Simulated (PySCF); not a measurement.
**Cu(hfac)(CNtBu): computed shieldings and shifts**

Cu(hfac)(CNtBu), C10H10CuF6NO2, point group C1.

Bonds: Cu1-O2, Cu1-O14, Cu1-C16, O2-C3, C3-C4, C3-C8, C4-F5, C4-F6, C4-F7, C8-C9, C9-C10, C9-O14, C10-F11, C10-F12, C10-F13, C16-N17, N17-C18, C18-C19, C18-C20, C18-C21. C8 carries H15; C19 carries H22, H23, H24; C20 carries H25, H26, H27; C21 carries H28, H29, H30.

GIAO calculations in PySCF on the PBE0-D3(BJ)/def2-SVP structure: isolated species, non-relativistic, equivalent atoms averaged; basis pcSseg-1 (pcSseg-2 on Cu).

**Question.** Give the isotropic shieldings (ppm) with PBE0.

**Answer.** 
| atoms | environment | PBE0 |
| --- | --- | --- |
| Cu1 | Cu bonded to C, 2 O | 701 |
| F5/F6/F7/F11/F12/F13 | fluorine bonded to C | 266.1 |
| O2/O14 | oxygen bonded to C, Cu | -30.8 |
| N17 | nitrogen bonded to 2 C | 58.5 |
| C3/C9 | carbon bonded to 2 C, O | 0.7 |
| C16 | carbon bonded to Cu, N | 39.2 |
| C4/C10 | carbon bonded to C, 3 F | 60.7 |
| C8 | carbon bonded to 2 C, H | 89.5 |
| C18 | carbon bonded to 3 C, N | 131.1 |
| C19/C20/C21 | carbon bonded to C, 3 H | 152.0 |
| H15 | hydrogen on a carbon bonded to 2 C | 25.45 |
| H22/H23/H24/H25/H26/H27/H28/H29/H30 | hydrogen on a carbon bonded to C | 29.73 |
| HOMO–LUMO gap (eV) | – | 5.05 |

**Question.** And the chemical shifts, against references computed in the same way?

**Answer.** 
```json
{"atoms": "F5/F6/F7/F11/F12/F13", "nucleus, reference": "$^{19}$F, CFCl3", "PBE0": "-88.9"}
{"atoms": "O2/O14", "nucleus, reference": "$^{17}$O, H2O", "PBE0": "365.4"}
{"atoms": "N17", "nucleus, reference": "$^{15}$N, NH3", "PBE0": "207.2"}
{"atoms": "C3/C9", "nucleus, reference": "$^{13}$C, TMS", "PBE0": "183.8"}
{"atoms": "C16", "nucleus, reference": "$^{13}$C, TMS", "PBE0": "145.2"}
{"atoms": "C4/C10", "nucleus, reference": "$^{13}$C, TMS", "PBE0": "123.7"}
{"atoms": "C8", "nucleus, reference": "$^{13}$C, TMS", "PBE0": "94.9"}
{"atoms": "C18", "nucleus, reference": "$^{13}$C, TMS", "PBE0": "53.3"}
{"atoms": "C19/C20/C21", "nucleus, reference": "$^{13}$C, TMS", "PBE0": "32.4"}
{"atoms": "H15", "nucleus, reference": "$^{1}$H, TMS", "PBE0": "5.82"}
{"atoms": "H22/H23/H24/H25/H26/H27/H28/H29/H30", "nucleus, reference": "$^{1}$H, TMS", "PBE0": "1.53"}
```

The averaged F atoms aren't alike in the static structure (σ from 258 to 280 ppm); the average presumes fast exchange among these sites. Unscaled 19F shifts against computed CFCl3 carry errors that often reach 10 to 50 ppm. Unscaled 17O shifts of doubly bonded oxygen tend to come out too high, by tens of ppm or more. Experimental scales use liquid or dissolved standards, which lie at an offset from isolated NH3 (liquid NH3: subtract about 20 ppm) and H2O (liquid H2O: subtract about 36 ppm). Unscaled 15N shifts of sp2 nitrogen come out 20 to 40 ppm too high even then.

Run time: the PBE0/pcSseg-1 Cu:pcSseg-2 NMR shielding run behind this (30 atoms in its input) needed 3 min on 2 threads of Intel Xeon 6975P-C, with a peak memory of 4.1 GiB. The host was shared, so the time is rough.
